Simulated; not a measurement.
Reaction (isomerisation): `C[SiH2][SnH2][CH3]` → `C[CH]([SiH3])[SnH3]`

Isolated molecules relaxed with PBE0-D4/def2-TZVP; ΔE leaves out vibrations. CBS: MP2 limit from def2 TZ/QZ plus the TZ coupled-cluster correction, frozen cores. Functionals use def2-TZVPP. B3LYP here is the variant with VWN-RPA as its local correlation; programs differ in this. Elements past krypton have def2 core potentials. For Sn outer-core shells are correlated without core-valence functions, which leaves a few kJ/mol of doubt a bond. One conformer a species, not always the lowest.

CCSD(T)/CBS gives +78.3 kJ/mol.

Problem. Another level gave +80.1 kJ/mol. Which?
A. r2SCAN/def2-TZVPP
B. B3LYP-D4/def2-TZVPP
C. CCSD(T)/def2-TZVPP
D. PBE/def2-TZVPP

Solution. B. B3LYP-D4 80.1, CCSD(T)/def2-TZVPP 73.1, r2SCAN 84.4, PBE 89.2 kJ/mol.

Largest T1 diagnostic among the species: 0.012.

The D4 term adds −6.7 kJ/mol with B3LYP and −3.3 kJ/mol with PBE0; it sums over pairs of atoms, weighted by their polarisabilities, and B3LYP, whose exchange is more repulsive, gets the larger term. In def2-TZVPP, CCSD(T) changes the Hartree–Fock value by −3.9 kJ/mol (the triples alone add −1.0 kJ/mol) and MP2 changes it by −3.7 kJ/mol.

CCSD(T)/CBS has its own doubt, a few kJ/mol and more with outer-core shells, so smaller differences from it don't rank the levels.

Wall-clock times of runs on species here (14 atoms): PBE0-D4/def2-TZVPP single point (2 runs), 2.4 to 3 s each; B3LYP-D4/def2-TZVPP single point (2 runs), 2.1 to 3.6 s each; CCSD(T)/def2-TZVPP single point (2 runs), 4.1 to 4.2 s each; PBE0-D4/def2-TZVP relaxation (2 runs), 21 to 27 s each. They ran on one NVIDIA H100 GPU, with 2 threads of AMD EPYC 7R13. The hosts and some GPUs were shared with other jobs. The program was a development build.
